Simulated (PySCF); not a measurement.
Compound: cyclo-(F2SnNMe)2, C2H6F4N2Sn2.
Bonds: Sn1–F2, Sn1–F3, Sn1–N4, Sn1–N9, N4–C5, N4–Sn6, Sn6–F7, Sn6–F8, Sn6–N9, N9–C10. Hydrogens: H11, H12, H13 on C5; H14, H15, H16 on C10.

Level of theory: PySCF, PBE0-D3(BJ)/def2-SVP geometry optimisation, gas phase, def2 core potentials past Kr.

(1) List the bond lengths, angles and torsions at this level.

Answers

(1) 
```tsv
bond	length (bohr)
Sn1–F2 and 3 like bonds	3.636
Sn1–N4 and 3 like bonds	3.826
N4–C5, N9–C10	2.732
C5–H11 and 5 like bonds	2.084
```

Bonds in one row agree within 0.02 bohr and their mean is given. A selection of angles:
```tsv
angle	degrees
F2–Sn1–F3	100.5
F2–Sn1–N4	119.1
F2–Sn1–N9	117.4
N4–Sn1–N9	84.8
Sn1–N4–C5	132.1
Sn1–N4–Sn6	94.9
```

Torsions: F2–Sn1–N4–C5 -56° (synclinal); F2–Sn1–N9–Sn6 -115° (anticlinal); Sn1–N4–Sn6–F7 124° (anticlinal); N4–Sn6–N9–Sn1 -6° (synperiplanar).

Sn1 (tin bonded to 2 F and 2 N) has angles from 84.8° to 119.1°. All 4 N–Sn bonds measure 2.025 Å. All 4 F–Sn bonds measure 1.922 to 1.926 Å. N4 (nitrogen bonded to C and 2 Sn) is almost planar (angles 132.1°, 131.9° and 94.9°, sum 358.9°, 0.10 Å off the plane of its three neighbours).

Point group: near C2v, missed by 0.10 Å at most; the miss may be what the optimiser left on a soft mode (C2 holds within 0.08 Å). PBE0-D3(BJ)/def2-SVP frequencies: not computed here. One conformer, not necessarily the lowest.

On one thread of an Arm Neoverse V1, shared host with 32 logical CPUs at a one-minute load of 18, this took 9.4 min and 1.1 GiB of memory at its peak. This is the geometry optimisation.
